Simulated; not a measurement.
Isolated molecules relaxed with PBE0-D4/def2-TZVP; ΔE leaves out vibrations. CCSD(T)/CBS is the MP2 limit (def2-TZVPP, def2-QZVPP) plus CCSD(T) − MP2 in def2-TZVPP, frozen cores. For Ge outer-core shells are correlated without core-valence functions, which leaves a few kJ/mol of doubt a bond. Scalar relativity is left out up to krypton. One conformer a species, not always the lowest.

Reaction (formal exchange of groups at a C–Si bond): `ClC[SiH2][GeH3]` + `C[SiH2]C` → `C[SiH](C)CCl` + `[SiH3][GeH3]`

```json
{"level": "MP2/def2-TZVPP", "ΔE (kJ/mol)": "-8.6"}
{"level": "HF/CBS(def2)", "ΔE (kJ/mol)": "-8.0"}
```

Problem. What does CCSD(T)/CBS give? (Best estimate.)

Solution. The program gave: -8.9 kJ/mol. The listed levels differ from it by 0.3, 0.9 kJ/mol.

Largest T1 diagnostic among the species: 0.012.

CCSD(T)/CBS has its own doubt, a few kJ/mol and more with outer-core shells, so smaller differences from it don't rank the levels.

Wall-clock times of runs on species here: CCSD(T)/def2-TZVPP single point (4 runs), 10 s to 6 min each. They ran on 2 to 4 threads of Arm Neoverse V1 or Intel Xeon at 2.6 GHz (where recorded). Some shared hosts; development build.
